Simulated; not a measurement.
Input (SVWN5/def2-TZVP):

Input:
```yaml
crystal:
  periodic: [false, false, false]
  atoms:
    - {symbol: Ge, position_ang: [-0.00000000, -0.00000000, -1.59327959]}
    - {symbol: I, position_ang: [0.00000000, 0.00000000, 0.96198013]}
basis:
  gaussian:
    orbitals: def2-TZVP
hamiltonian:
  xc: {name: SVWN5}
magnetization: {spin_polarized: true, initial_magnetization: 1}
relax: {f_tol: 0.003, max_steps: 100}
```

Output:

```
Functional definition: SVWN5
integrals: 0.03 GiB planned
725 factors; their error is unknown
mean field: 0.27 GiB planned
mean field evaluation 1: about -64522.1140 eV, gradient 1.6e1 eV
mean field evaluation 2: about -64521.0315 eV, gradient 2.3e1 eV
mean field evaluation 4: about -64522.5137 eV, gradient 2.9e0 eV
mean field evaluation 8: about -64522.5484 eV, gradient 1.7e0 eV
mean field evaluation 16: about -64522.5596 eV, gradient 9.6e-6 eV
mean field evaluation 32: about -64517.8156 eV, gradient 1.0e-3 eV
mean field -64522.55962556 eV, -2371.1603312777 hartree, gradient 9.6e-6 eV, S^2 0.752401; 5 other end points of the search recorded, 0 dependent functions left out
the calculation of the forces begins
reference -64522.55964929 eV, -2371.1603321495 hartree; 29, 28 occupied and 69, 70 virtual orbitals, 725 factors
relax step   1: F+E_penalty+E_count = -64522.55962556 eV  Δ(F+E_penalty+E_count) = +0.000e0 eV  max|allowed force component| = 5.306e-1 eV/Å  Δτ_max = 0.0000 Å  (143 SCF iters, accepted)
these checks for a lower state are left out or cut short: starts, cluster_reference, orbital_swaps, neighbouring_geometries, increment
integrals: 0.03 GiB planned
725 factors; their error is unknown
mean field: 0.27 GiB planned
mean field evaluation 64: about -64522.5722 eV, gradient 2.5e-5 eV
mean field -64522.57216614 eV, -2371.1607921354 hartree, gradient 2.5e-5 eV, S^2 0.752090; 0 other end points of the search recorded, 0 dependent functions left out
the calculation of the forces begins
reference -64522.57218968 eV, -2371.1607930004 hartree; 29, 28 occupied and 69, 70 virtual orbitals, 725 factors
relax step   2: F+E_penalty+E_count = -64522.57216614 eV  Δ(F+E_penalty+E_count) = -1.254e-2 eV  max|allowed force component| = 2.468e-1 eV/Å  Δτ_max = 0.0388 Å  (30 SCF iters, accepted)
these checks for a lower state are left out or cut short: starts, cluster_reference, orbital_swaps, neighbouring_geometries, increment
integrals: 0.03 GiB planned
725 factors; their error is unknown
mean field: 0.27 GiB planned
mean field -64522.57483507 eV, -2371.1608902168 hartree, gradient 2.3e-5 eV, S^2 0.752181; 0 other end points of the search recorded, 0 dependent functions left out
the calculation of the forces begins
reference -64522.57485867 eV, -2371.1608910840 hartree; 29, 28 occupied and 69, 70 virtual orbitals, 725 factors
relax step   3: F+E_penalty+E_count = -64522.57483507 eV  Δ(F+E_penalty+E_count) = -2.669e-3 eV  max|allowed force component| = 2.591e-2 eV/Å  Δτ_max = 0.0123 Å  (30 SCF iters, accepted)
these checks for a lower state are left out or cut short: starts, cluster_reference, orbital_swaps, neighbouring_geometries, increment
integrals: 0.03 GiB planned
725 factors; their error is unknown
mean field: 0.27 GiB planned
mean field -64522.57486671 eV, -2371.1608913795 hartree, gradient 1.5e-5 eV, S^2 0.752171; 0 other end points of the search recorded, 0 dependent functions left out
the calculation of the forces begins
reference -64522.57489030 eV, -2371.1608922465 hartree; 29, 28 occupied and 69, 70 virtual orbitals, 725 factors
relax step   4: F+E_penalty+E_count = -64522.57486671 eV  Δ(F+E_penalty+E_count) = -3.164e-5 eV  max|allowed force component| = 1.346e-3 eV/Å  Δτ_max = 0.0013 Å  (24 SCF iters, accepted)
integrals: 0.03 GiB planned
725 factors; their error is unknown
mean field: 0.27 GiB planned
mean field evaluation 96: about -64522.5890 eV, gradient 4.8e-1 eV
mean field -64522.57486671 eV, -2371.1608913795 hartree, gradient 1.5e-5 eV, S^2 0.752171; 3 other end points of the search recorded, 0 dependent functions left out
the calculation of the forces begins
reference -64522.57489030 eV, -2371.1608922465 hartree; 29, 28 occupied and 69, 70 virtual orbitals, 725 factors
Total energy: -64522.57489030 eV, -2371.1608922465 hartree
Atom 0 at     0.000000    -0.000000    -1.565503 Å, force    -0.000000    -0.000000    -0.001346 eV/Å
Atom 1 at    -0.000000     0.000000     0.934204 Å, force     0.000000    -0.000000     0.001346 eV/Å
Dipole moment:    -0.000000    -0.000000    -0.180126 e Å
```
